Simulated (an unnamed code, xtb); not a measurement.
**Two isomers of C4H6FN2+**

We compare a, `FCc1[nH]cc[nH+]1`, a singlet, with b, `FCc1c[nH]c[nH+]1`, a singlet. Both are isolated ions in the gas phase, relaxed with PBE0-D3(BJ)/def2-SVP; the shapes shown needn't be the lowest conformers.

a (Å):

```yaml
atoms:
  - { symbol: C, position_ang: [-3.7625, -0.3838, 0.6110] }
  - { symbol: C, position_ang: [-2.3516, 0.1110, 0.6321] }
  - { symbol: C, position_ang: [-0.3117, 0.8089, 0.0969] }
  - { symbol: C, position_ang: [-0.4124, 0.8135, 1.4548] }
  - { symbol: F, position_ang: [-4.1694, -0.4829, 1.9017] }
  - { symbol: N, position_ang: [-1.5273, 0.3696, -0.3844] }
  - { symbol: N, position_ang: [-1.6833, 0.3776, 1.7501] }
  - { symbol: H, position_ang: [-3.8160, -1.3705, 0.1190] }
  - { symbol: H, position_ang: [-4.4091, 0.3224, 0.0617] }
  - { symbol: H, position_ang: [-1.7608, 0.2592, -1.3679] }
  - { symbol: H, position_ang: [0.5129, 1.0783, -0.5582] }
  - { symbol: H, position_ang: [0.3074, 1.0879, 2.2217] }
  - { symbol: H, position_ang: [-2.0957, 0.2607, 2.6743] }
```

b (Å):

```xyz
13

C    -0.5952   -1.9251   -0.3405
C    -0.4836   -0.5196    0.1660
C    -0.7136    0.0827    1.3729
C    -0.0358    1.6437   -0.0499
F    -0.2116   -1.9180   -1.6505
N    -0.4265    1.4166    1.2003
N    -0.0677    0.4754   -0.6838
H     0.0606   -2.5996    0.2338
H    -1.6337   -2.2864   -0.2615
H    -1.0522   -0.3232    2.3227
H    -0.4997    2.1321    1.9199
H     0.2552    2.6032   -0.4736
H     0.1761    0.3041   -1.6589
```

Energies in hartree; the thermal terms are from GFN2-xTB frequencies at re-optimised GFN2-xTB minima (ideal gas, soft modes damped towards free rotors, one conformer each, 298.15 K, 1 atm) and include the zero-point energy:

|  | a | b |
| --- | --- | --- |
| E, CCSD(T)/def2-SVP | −363.914038 | −363.914164 |
| E, MP2/def2-SVP | −363.836835 | −363.837438 |
| E, MP2/def2-TZVPP | −364.503895 | −364.504158 |
| zero-point energy | 0.100717 | 0.100841 |
| H(298 K) − E | 0.107784 | 0.107891 |
| G(298 K) − E | 0.070363 | 0.070510 |

**Question.** Correct the CCSD(T) difference for the basis set by the MP2 change, then work out ΔE, ΔE₀, ΔH and ΔG for a → b in kJ/mol (1 Eh = 2625.50 kJ/mol) and the equilibrium ratio [b]/[a].

**Answer.** 1. Differences b − a: CCSD(T) −0.000126, MP2 in the small set −0.000603, MP2 in the large set −0.000263 Eh.
2. ΔE = −0.000126 + (−0.000263 − (−0.000603)) = +0.000214 Eh = +0.56 kJ/mol.
3. ΔE₀ = ΔE + ΔZPE = +0.000214 + (+0.000124) Eh = +0.89 kJ/mol.
4. ΔH = ΔE + (+0.000107) Eh = +0.84 kJ/mol.
5. ΔG = ΔE + (+0.000147) Eh = +0.95 kJ/mol, so ΔS = (ΔH − ΔG)/T = −0.4 J/(mol K).
6. kT = 0.9442 mEh, so K = [b]/[a] = exp(−ΔG/kT) = exp(−0.38) ≈ 0.68.

The two are too close for this level to say which is favoured. An error of 4 kJ/mol in ΔG would change K by a factor of 5. Mirror images and further conformers aren't counted.

As drawn, both hold the same kinds of bond in the same numbers.

Other levels gave ΔE = −1.2 (GFN2-xTB); +8.8 (HF/STO-3G, GFN2-xTB geometries); +0.3 (r2SCAN-D4/def2-SVP, GFN2-xTB geometries); +0.7 (PBE0-D3(BJ)/def2-SVP); +3.2 (HF/def2-SVP); −1.6 (MP2/def2-SVP); −0.3 (CCSD(T)/def2-SVP) kJ/mol. The correlated steps freeze 7 core orbitals. Programs: unnamed code, xtb 6.7.1.

Wall time of the runs with 13 atoms in the input: unnamed code (10 runs), 0.35 to 31 s each. They ran on 2 threads of Intel Xeon at 2.7 GHz. The times give a sense of scale. The hosts were shared, and the unnamed code was a development build.
